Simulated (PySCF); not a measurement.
PySCF input file for Si(F)2 anion (F₂Si), SMILES F[Si]F (connectivity only; charge and spin as stated), charge -1, multiplicity 2, r2SCAN/def2-TZVPD. Coordinates come from a PBE-D3(BJ)/def2-TZVPD optimisation. The spin state was assumed, not searched. At this level the highest occupied orbital has a positive energy: the extra electron is held by the finite basis, so the polarizability and multipoles depend on how diffuse the basis is. The isomer is the one that the SMILES or the coordinates give; other isomers of the formula were not compared.

```python
import numpy as np
from pyscf import gto, scf, dft, lo
from pyscf.data import radii
from pyscf.prop.polarizability import uks as pol

mol = gto.M(
    atom='''
    Si    0.00000000    0.00000000    0.63796652
    F     0.00000000    1.28323991   -0.49619618
    F     0.00000000   -1.28323991   -0.49619618
    ''',
    basis='def2-TZVPD',
    charge=-1,
    spin=1,
    max_memory=1600,
    verbose=4,
)
mf = dft.UKS(mol, xc='r2scan').density_fit(auxbasis='def2-universal-jkfit')
mf.grids.level = 4
mf.conv_tol = 1e-10
mf.max_cycle = 100
mf.kernel()
fine, coarse = mf.grids, dft.Grids(mol).set(level=1).build(with_non0tab=True)
for _ in range(3):  # follow internal instabilities
    mf.grids = coarse
    mo, _, stable, _ = mf.stability(return_status=True, nroots=4)
    mf.grids = fine
    if stable:
        break
    mf.kernel(mf.make_rdm1(mo, mf.mo_occ))
mf.analyze()

# [left out here: the lines that compute and print the populations, bond orders and multipoles]
```

Log of the run:

```
PySCF version 2.14.0

[INPUT] verbose = 4
[INPUT] num. atoms = 3
[INPUT] num. electrons = 33
[INPUT] charge = -1
[INPUT] spin (= nelec alpha-beta = 2S) = 1
[INPUT] symmetry False subgroup None
[INPUT] Mole.unit = angstrom
[INPUT] Symbol           X                Y                Z      unit          X                Y                Z       unit  Magmom
[INPUT]  1 Si     0.000000000000   0.000000000000   0.637966520000 AA    0.000000000000   0.000000000000   1.205581999442 Bohr   0.0
[INPUT]  2 F      0.000000000000   1.283239910000  -0.496196180000 AA    0.000000000000   2.424971982012  -0.937674884255 Bohr   0.0
[INPUT]  3 F      0.000000000000  -1.283239910000  -0.496196180000 AA    0.000000000000  -2.424971982012  -0.937674884255 Bohr   0.0

nuclear repulsion = 94.5664311011189
number of shells = 43
number of NR pGTOs = 179
number of NR cGTOs = 123
basis = def2-TZVPD
ecp = {}


[settings echo left out]
init E= -489.215479726616
  alpha nocc = 17  HOMO = -0.109154471766715  LUMO = -0.0339216922052626
  beta  nocc = 16  HOMO = -0.284498221850939  LUMO = -0.109154471766736

WARN: HOMO -0.109154471766715 >= LUMO -0.109154471766736

cycle= 1 E= -489.147264495318  delta_E= 0.0682  |g|= 0.609  |ddm|= 0.986
  alpha nocc = 17  HOMO = 0.138792447478188  LUMO = 0.207311396473448
  beta  nocc = 16  HOMO = 0.0572306375565215  LUMO = 0.192310819380283
  HOMO = 0.138792447478  LUMO = 0.19231081938  gap/eV = 1.45631
cycle= 2 E= -488.600780158866  delta_E= 0.546  |g|= 1.43  |ddm|= 1.03
  alpha nocc = 17  HOMO = 0.101274904927685  LUMO = 0.184265865199757
  beta  nocc = 16  HOMO = -0.00563421759158445  LUMO = 0.16501755473227
  HOMO = 0.101274904928  LUMO = 0.165017554732  gap/eV = 1.73453
cycle= 3 E= -489.276155731845  delta_E= -0.675  |g|= 0.0482  |ddm|= 0.671
  alpha nocc = 17  HOMO = 0.0776922677610088  LUMO = 0.175810209351846
  beta  nocc = 16  HOMO = -0.0339199879773773  LUMO = 0.144817076516486
  HOMO = 0.077692267761  LUMO = 0.144817076516  gap/eV = 1.82656
cycle= 4 E= -489.277378228966  delta_E= -0.00122  |g|= 0.0298  |ddm|= 0.147
  alpha nocc = 17  HOMO = 0.0833076511834179  LUMO = 0.180036834222065
  beta  nocc = 16  HOMO = -0.0254721870723245  LUMO = 0.152462268750792
  HOMO = 0.0833076511834  LUMO = 0.152462268751  gap/eV = 1.88179
cycle= 5 E= -489.277862585402  delta_E= -0.000484  |g|= 0.00616  |ddm|= 0.0484
  alpha nocc = 17  HOMO = 0.0821860512427079  LUMO = 0.179200374918483
  beta  nocc = 16  HOMO = -0.0263254615012158  LUMO = 0.152334805210279
  HOMO = 0.0821860512427  LUMO = 0.15233480521  gap/eV = 1.90884
cycle= 6 E= -489.277883712959  delta_E= -2.11e-05  |g|= 0.00137  |ddm|= 0.0116
  alpha nocc = 17  HOMO = 0.081801604661365  LUMO = 0.178771997129121
  beta  nocc = 16  HOMO = -0.0268610508460014  LUMO = 0.15240516184202
  HOMO = 0.0818016046614  LUMO = 0.152405161842  gap/eV = 1.92122
cycle= 7 E= -489.277886542927  delta_E= -2.83e-06  |g|= 0.000525  |ddm|= 0.00573
  alpha nocc = 17  HOMO = 0.0817528001309  LUMO = 0.178771950942891
  beta  nocc = 16  HOMO = -0.026812949849699  LUMO = 0.152558828088669
  HOMO = 0.0817528001309  LUMO = 0.152558828089  gap/eV = 1.92673
cycle= 8 E= -489.277886866668  delta_E= -3.24e-07  |g|= 0.000191  |ddm|= 0.00155
  alpha nocc = 17  HOMO = 0.0817919517133063  LUMO = 0.17880118579444
  beta  nocc = 16  HOMO = -0.0267677674532578  LUMO = 0.152638877253927
  HOMO = 0.0817919517133  LUMO = 0.152638877254  gap/eV = 1.92784
cycle= 9 E= -489.277886897622  delta_E= -3.1e-08  |g|= 3.61e-05  |ddm|= 0.000419
  alpha nocc = 17  HOMO = 0.0817953461303489  LUMO = 0.178805196646383
  beta  nocc = 16  HOMO = -0.0267648805696297  LUMO = 0.152645715706145
  HOMO = 0.0817953461303  LUMO = 0.152645715706  gap/eV = 1.92794
cycle= 10 E= -489.277886898749  delta_E= -1.13e-09  |g|= 4.82e-06  |ddm|= 0.00014
  alpha nocc = 17  HOMO = 0.0817958539473835  LUMO = 0.178806163784675
  beta  nocc = 16  HOMO = -0.0267646360478864  LUMO = 0.152646063420774
  HOMO = 0.0817958539474  LUMO = 0.152646063421  gap/eV = 1.92793
cycle= 11 E= -489.27788689879  delta_E= -4.2e-11  |g|= 1.53e-06  |ddm|= 4.06e-05
  alpha nocc = 17  HOMO = 0.0817963762967082  LUMO = 0.178806576127981
  beta  nocc = 16  HOMO = -0.0267640941595815  LUMO = 0.152646563397684
  HOMO = 0.0817963762967  LUMO = 0.152646563398  gap/eV = 1.92793
Extra cycle  E= -489.277886898788  delta_E= 2.05e-12  |g|= 2.23e-06  |ddm|= 4.6e-06
converged SCF energy = -489.277886898788  <S^2> = 0.76611335  2S+1 = 2.016049
tot grids = 17016
uhf_internal: lowest eigs of H = [0.12891772 0.14090553 0.16415966 0.23610518]
<class 'pyscf.df.df_jk.DFUKS'> wavefunction is stable in the internal stability analysis
**** SCF Summaries ****
Total Energy =                        -489.277886898788438
Nuclear Repulsion Energy =              94.566431101118866
One-electron Energy =                 -876.590303592943428
Two-electron Energy =                  292.745985593036153
Two-electron Coulomb Energy =          334.716942267418233
[...]
spin_pop of  1 F 4f-2      0.00000
spin_pop of  1 F 4f-1      0.00000
spin_pop of  1 F 4f+0     -0.00000
spin_pop of  1 F 4f+1     -0.00000
spin_pop of  1 F 4f+2      0.00000
spin_pop of  1 F 4f+3      0.00000
spin_pop of  2 F 1s       -0.00000
spin_pop of  2 F 2s        0.00221
spin_pop of  2 F 3s       -0.00007
spin_pop of  2 F 4s        0.00004
spin_pop of  2 F 5s        0.00041
spin_pop of  2 F 6s        0.00033
spin_pop of  2 F 2px       0.03537
spin_pop of  2 F 2py       0.00000
spin_pop of  2 F 2pz       0.00046
spin_pop of  2 F 3px      -0.00015
spin_pop of  2 F 3py      -0.00008
spin_pop of  2 F 3pz      -0.00008
spin_pop of  2 F 4px       0.00191
spin_pop of  2 F 4py       0.00020
spin_pop of  2 F 4pz       0.00013
spin_pop of  2 F 5px       0.00316
spin_pop of  2 F 5py       0.00011
spin_pop of  2 F 5pz       0.00004
spin_pop of  2 F 3dxy      0.00004
spin_pop of  2 F 3dyz      0.00001
spin_pop of  2 F 3dz^2     0.00001
spin_pop of  2 F 3dxz     -0.00002
spin_pop of  2 F 3dx2-y2    0.00004
spin_pop of  2 F 4dxy      0.00031
spin_pop of  2 F 4dyz     -0.00003
spin_pop of  2 F 4dz^2     0.00002
spin_pop of  2 F 4dxz      0.00000
spin_pop of  2 F 4dx2-y2    0.00007
spin_pop of  2 F 5dxy      0.00037
spin_pop of  2 F 5dyz     -0.00007
spin_pop of  2 F 5dz^2     0.00003
spin_pop of  2 F 5dxz      0.00004
spin_pop of  2 F 5dx2-y2    0.00006
spin_pop of  2 F 4f-3     -0.00000
spin_pop of  2 F 4f-2      0.00000
spin_pop of  2 F 4f-1      0.00000
spin_pop of  2 F 4f+0     -0.00000
spin_pop of  2 F 4f+1     -0.00000
spin_pop of  2 F 4f+2      0.00000
spin_pop of  2 F 4f+3      0.00000
 ** Mulliken Spin Density (per atom)  **
spin density of  0 Si =      0.91025
spin density of  1 F =      0.04488
spin density of  2 F =      0.04488
 ** Mulliken pop alpha/beta on meta-lowdin orthogonal AOs **
 ** Mulliken pop       alpha | beta **
pop of  0 Si 1s        0.99999 | 0.99999
pop of  0 Si 2s        0.99989 | 0.99988
pop of  0 Si 3s        0.87098 | 0.83413
pop of  0 Si 4s        0.01775 | 0.01751
pop of  0 Si 5s        0.00070 | 0.00139
pop of  0 Si 6s        0.00030 | 0.00054
pop of  0 Si 2px       0.99995 | 0.99995
pop of  0 Si 2py       0.99995 | 0.99995
pop of  0 Si 2pz       0.99995 | 0.99995
pop of  0 Si 3px       0.95114 | 0.08316
pop of  0 Si 3py       0.15365 | 0.15328
pop of  0 Si 3pz       0.29581 | 0.34755
pop of  0 Si 4px       0.02439 | 0.00051
pop of  0 Si 4py       0.00400 | 0.00409
pop of  0 Si 4pz       0.00193 | 0.00213
pop of  0 Si 5px       0.00108 | 0.00002
pop of  0 Si 5py       0.00070 | 0.00067
pop of  0 Si 5pz       0.00050 | 0.00042
pop of  0 Si 6px       0.00009 | 0.00000
pop of  0 Si 6py       0.00003 | 0.00003
pop of  0 Si 6pz       0.00004 | 0.00004
pop of  0 Si 3dxy      0.00505 | 0.00446
pop of  0 Si 3dyz      0.00341 | 0.00349
pop of  0 Si 3dz^2     0.00507 | 0.00471
pop of  0 Si 3dxz      0.01425 | 0.00304
pop of  0 Si 3dx2-y2    0.01178 | 0.00360
pop of  0 Si 4dxy      0.00005 | 0.00005
pop of  0 Si 4dyz      0.00130 | 0.00134
pop of  0 Si 4dz^2     0.00015 | 0.00046
pop of  0 Si 4dxz      0.00927 | 0.00005
pop of  0 Si 4dx2-y2    0.00040 | 0.00035
pop of  0 Si 5dxy      0.00007 | 0.00007
pop of  0 Si 5dyz      0.00058 | 0.00055
pop of  0 Si 5dz^2     0.00009 | 0.00023
pop of  0 Si 5dxz      0.00416 | 0.00003
pop of  0 Si 5dx2-y2    0.00034 | 0.00017
pop of  0 Si 4f-3      0.00016 | 0.00029
pop of  0 Si 4f-2      0.00036 | 0.00052
pop of  0 Si 4f-1      0.00049 | 0.00045
pop of  0 Si 4f+0      0.00019 | 0.00015
pop of  0 Si 4f+1      0.00012 | 0.00014
pop of  0 Si 4f+2      0.00019 | 0.00063
pop of  0 Si 4f+3      0.00032 | 0.00036
pop of  1 F 1s        0.99998 | 0.99998
pop of  1 F 2s        0.93750 | 0.93529
pop of  1 F 3s        0.00141 | 0.00148
pop of  1 F 4s        0.00121 | 0.00117
pop of  1 F 5s        0.00182 | 0.00142
pop of  1 F 6s        0.00124 | 0.00091
pop of  1 F 2px       0.98624 | 0.95087
pop of  1 F 2py       0.92850 | 0.92850
pop of  1 F 2pz       0.93467 | 0.93421
pop of  1 F 3px       0.00147 | 0.00162
pop of  1 F 3py       0.00115 | 0.00123
pop of  1 F 3pz       0.00126 | 0.00134
pop of  1 F 4px       0.00207 | 0.00016
pop of  1 F 4py       0.00065 | 0.00045
pop of  1 F 4pz       0.00062 | 0.00049
pop of  1 F 5px       0.00351 | 0.00035
pop of  1 F 5py       0.00043 | 0.00032
pop of  1 F 5pz       0.00062 | 0.00057
pop of  1 F 3dxy      0.00035 | 0.00031
pop of  1 F 3dyz      0.00125 | 0.00124
pop of  1 F 3dz^2     0.00046 | 0.00046
pop of  1 F 3dxz      0.00023 | 0.00025
pop of  1 F 3dx2-y2    0.00055 | 0.00050
pop of  1 F 4dxy      0.00039 | 0.00009
pop of  1 F 4dyz      0.00049 | 0.00053
pop of  1 F 4dz^2     0.00023 | 0.00021
pop of  1 F 4dxz      0.00009 | 0.00009
pop of  1 F 4dx2-y2    0.00030 | 0.00023
pop of  1 F 5dxy      0.00040 | 0.00002
pop of  1 F 5dyz      0.00009 | 0.00015
pop of  1 F 5dz^2     0.00012 | 0.00009
pop of  1 F 5dxz      0.00008 | 0.00004
pop of  1 F 5dx2-y2    0.00023 | 0.00017
pop of  1 F 4f-3      0.00001 | 0.00001
pop of  1 F 4f-2      0.00001 | 0.00001
pop of  1 F 4f-1      0.00003 | 0.00003
pop of  1 F 4f+0      0.00001 | 0.00001
pop of  1 F 4f+1      0.00000 | 0.00000
pop of  1 F 4f+2      0.00003 | 0.00003
pop of  1 F 4f+3      0.00001 | 0.00001
pop of  2 F 1s        0.99998 | 0.99998
pop of  2 F 2s        0.93750 | 0.93529
pop of  2 F 3s        0.00141 | 0.00148
pop of  2 F 4s        0.00121 | 0.00117
pop of  2 F 5s        0.00182 | 0.00142
pop of  2 F 6s        0.00124 | 0.00091
pop of  2 F 2px       0.98624 | 0.95087
pop of  2 F 2py       0.92850 | 0.92850
pop of  2 F 2pz       0.93467 | 0.93421
pop of  2 F 3px       0.00147 | 0.00162
pop of  2 F 3py       0.00115 | 0.00123
pop of  2 F 3pz       0.00126 | 0.00134
pop of  2 F 4px       0.00207 | 0.00016
pop of  2 F 4py       0.00065 | 0.00045
pop of  2 F 4pz       0.00062 | 0.00049
pop of  2 F 5px       0.00351 | 0.00035
pop of  2 F 5py       0.00043 | 0.00032
pop of  2 F 5pz       0.00062 | 0.00057
pop of  2 F 3dxy      0.00035 | 0.00031
pop of  2 F 3dyz      0.00125 | 0.00124
pop of  2 F 3dz^2     0.00046 | 0.00046
pop of  2 F 3dxz      0.00023 | 0.00025
pop of  2 F 3dx2-y2    0.00055 | 0.00050
pop of  2 F 4dxy      0.00039 | 0.00009
pop of  2 F 4dyz      0.00049 | 0.00053
pop of  2 F 4dz^2     0.00023 | 0.00021
pop of  2 F 4dxz      0.00009 | 0.00009
pop of  2 F 4dx2-y2    0.00030 | 0.00023
pop of  2 F 5dxy      0.00040 | 0.00002
pop of  2 F 5dyz      0.00009 | 0.00015
pop of  2 F 5dz^2     0.00012 | 0.00009
pop of  2 F 5dxz      0.00008 | 0.00004
pop of  2 F 5dx2-y2    0.00023 | 0.00017
pop of  2 F 4f-3      0.00001 | 0.00001
pop of  2 F 4f-2      0.00001 | 0.00001
pop of  2 F 4f-1      0.00003 | 0.00003
pop of  2 F 4f+0      0.00001 | 0.00001
pop of  2 F 4f+1      0.00000 | 0.00000
pop of  2 F 4f+2      0.00003 | 0.00003
pop of  2 F 4f+3      0.00001 | 0.00001
In total            17.00000 | 16.00000
 [note: PySCF takes these on meta-Lowdin orbitals]
 ** Mulliken atomic charges   ( Nelec_alpha | Nelec_beta ) **
charge of  0Si =      0.14908  (     7.38058      6.47034 )
charge of  1F =     -0.57454  (     4.80971      4.76483 )
charge of  2F =     -0.57454  (     4.80971      4.76483 )

WARN: System has nonzero charge -1; the dipole moment is origin-dependent.
Location of origin: [0. 0. 0.]

Dipole moment(X, Y, Z, Debye): -0.00000,  0.00000, -1.68809
Mulliken charges [-0.2081 -0.396  -0.396 ] spin [0.9422 0.0289 0.0289]
lowdin charges [ 0.0868 -0.5434 -0.5434] spin [0.7086 0.1457 0.1457]
meta_lowdin charges [ 0.1491 -0.5745 -0.5745] spin [0.9102 0.0449 0.0449]
bond order Si1-F2: Mayer 0.832, Wiberg (Lowdin) 2.076
bond order Si1-F3: Mayer 0.832, Wiberg (Lowdin) 2.076
bond order F2-F3: Mayer -0.013, Wiberg (Lowdin) 0.317
dipole / D [-0.      0.     -1.6881] traceless quadrupole (Buckingham) / D A [[ 2.1753  0.     -0.    ]
 [ 0.     -0.6108  0.    ]
 [-0.      0.     -1.5644]]
ESP charges [-0.7076 -0.1462 -0.1462]
Isotropic polarizability 66.3897462137
Polarizability anisotropy 32.642558933
```

The run converged.

Cost: around 80 core-seconds (rough).
